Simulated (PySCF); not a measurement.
Isomers C5H10O2Si:

A. SMILES C=C[C@]1(O)C[Si@@H](O)C1
B. `InChI=1S/C5H10O2Si/c1-2-5-3-4-8(5,6)7/h2,5-7H,1,3-4H2/t5-/m1/s1`
C. `O=C[C@H]1COCC[SiH2]1`

Spectrum 1. ¹H NMR (500 MHz, computed): δ 5.87 (m, 1H), 5.01 (m, 1H), 4.87 (m, 1H), 3.26 (m, 1H), 2.41 (br s, 1H), 2.01 (m, 1H), 1.96 (m, 1H), 1.87 (br s, 1H), 1.71 (m, 1H), 1.12 (m, 1H). ¹³C{¹H} NMR (computed): δ 149.0 (CH), 114.4 (CH2), 57.9 (CH), 29.1 (CH2), 20.4 (CH2).

Spectrum 2. ¹H NMR (500 MHz, computed): δ 10.48 (d, 1H), 4.78 (m, 1H), 4.69 (m, 1H), 4.47 (m, 1H), 4.17 (m, 1H), 3.75 (m, 1H), 3.55 (m, 1H), 1.88 (m, 1H), 1.29 (m, 1H), 0.58 (m, 1H). ¹³C{¹H} NMR (computed): δ 209.5 (CH), 71.8 (CH2), 70.7 (CH2), 42.0 (CH), 10.9 (CH2).

Spectrum 3. ¹H NMR (500 MHz, computed): δ 6.34 (m, 1H), 5.37 (m, 1H), 5.28 (m, 1H), 5.20 (m, 1H), 2.02 (br s, 1H), 1.71 (m, 2H), 1.48 (m, 2H), 0.68 (br s, 1H). ¹³C{¹H} NMR (computed): δ 157.4 (CH), 112.7 (CH2), 76.8 (C), 40.9 (CH2).

PySCF 2.14.0 with density-fitted response routines calculation with shieldings: GIAO PBE0/pcSseg-1 and geometry from GFN2-xTB; one averaged value for each set of equivalent atoms, relativity neglected, single conformer, no solvent.

Chemical shifts δ = σref − σ; ¹H (σ = 31.72 ppm) and ¹³C (σ = 186.93 ppm) vs TMS, all at this level. Where no couplings were computed, multiplicities follow the n + 1 count of equivalent neighbours, and m marks all less simple cases (inequivalent or close neighbours, rings, F or P nearby). Shifts are as computed. Against solution values, carbons near 30 ppm lie about +3 ppm off and those near 130 ppm about +5 ppm. Of 1211 compounds with measured shifts, 218 miss one by over three times the rms of a fit or turn the order of signals round; such compounds aren't used in these exercises. OH and NH positions are gas-phase values without hydrogen bonding to other molecules.

Match each spectrum to its structure.

Results:

1–B, 2–C, 3–A.

- Spectrum 1 (B): 5 ¹³C signals; δC 149.0 is an alkene CH; δC 114.4 is a terminal =CH2 carbon.
- Spectrum 2 (C): 5 ¹³C signals; δC 209.5 is an aldehyde carbonyl carbon; δC 71.8 is an sp3 CH2 bonded to O.
- Spectrum 3 (A): 4 ¹³C signals; δC 157.4 is an alkene CH; δC 112.7 is a terminal =CH2 carbon.

Run times: 3 timed runs behind this (PBE0/pcSseg-1 NMR shielding; inputs of 18 atoms) took 68 s to 2 min of wall time each, on one thread of Arm Neoverse N1 or Intel Xeon at 2.5 GHz. The hosts were shared with other jobs, which can slow a run.
